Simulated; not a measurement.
Values are calculated unless marked as measured or tabulated.
Dispersion coefficients C6 (hartree bohr^6) between ground-configuration atoms and ions, from the Casimir-Polder integral (3/pi) of alpha_A(iw) alpha_B(iw). Level of theory: scalar-relativistic Kohn-Sham, LB94 model potential, spin-polarised, spherical densities, finite nucleus; open shells are filled with parallel spins first (spin-orbit coupling, left out, can overturn this in heavy ions); Fermi nuclear charge, rms radius of each element as measured or else 0.836 A^(1/3) + 0.57 fm (a radial shooting solver on a logarithmic mesh with Libxc functionals). Response by self-consistent Sternheimer equations with the Hartree and adiabatic LDA kernel, the relativistic mass of each level held fixed and spin-orbit coupling left out. For heavy and open-shell atoms this level of theory can miss by tens of per cent.

C6,As+,Hg3+,Bk,Er2+,Gd2+,S
As+,91.30,,,,,
Hg3+,48.87,32.65,,,,
Bk,309.4,147.6,1217,,,
Er2+,54.87,35.12,171.4,38.09,,
Gd2+,76.14,45.76,245.7,50.21,67.40,
S,111.4,57.82,383.0,65.36,91.55,136.4

Static polarisabilities (bohr^3): As+ ([Ar] 3d10 4s2 4p2) 15.55, Hg3+ ([Xe] 4f14 5d9) 5.568, Bk ([Rn] 5f9 7s2) 91.98, Er2+ ([Xe] 4f12) 7.256, Gd2+ ([Xe] 4f7 5d1) 11.32, S ([Ne] 3s2 3p4) 19.94. The combination rule 2 Ca Cb / ((alpha_b/alpha_a) Ca + (alpha_a/alpha_b) Cb) gives 129.7 for Bk-Hg3+, against 147.6 from the integral.

Cost: 6 timed runs behind this took 0.44 to 2.1 s of wall time each (median 1.3 s), on one thread (processor not recorded).
